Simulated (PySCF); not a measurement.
PySCF input:

```python
from pyscf import gto, scf, dft

mol = gto.M(
    atom='''
    C    -1.27181763    0.04497988    0.05803607
    C    -0.79276306   -1.25623525   -0.06932325
    C     0.57274402   -1.36504895   -0.13660615
    C     1.30015021   -0.05938108   -0.06042966
    S    -0.00424744    1.23162066    0.10135521
    H    -2.30176463    0.35411401    0.12743714
    H    -1.45871037   -2.10793787   -0.11083390
    H     1.11161647   -2.29592116   -0.23609882
    H     1.97096976    0.00686322    0.80157416
    H     1.89596663    0.15106361   -0.95382408
    ''',
    basis='def2-tzvpd',
    charge=0,
    spin=1,
    verbose=4,
)

mf = dft.UKS(mol, xc='m062x').density_fit(auxbasis='def2-universal-jkfit')
mf.grids.level = 4
mf.conv_tol = 1e-9
mf.max_cycle = 100
mf.max_memory = 1500
mf.kernel()
if not mf.converged:
    mf = mf.newton()
    mf.kernel(mf.make_rdm1())
for _ in range(2):
    mo, _, stable, _ = mf.stability(return_status=True)
    if stable:
        break
    mf.kernel(mf.make_rdm1(mo, mf.mo_occ))
mf.analyze()
```

**Question.** Predict the final energy.

**Answer.** -553.54879 Eh (M06-2X/def2-TZVPD).

It need not be the lowest isomer of its formula.
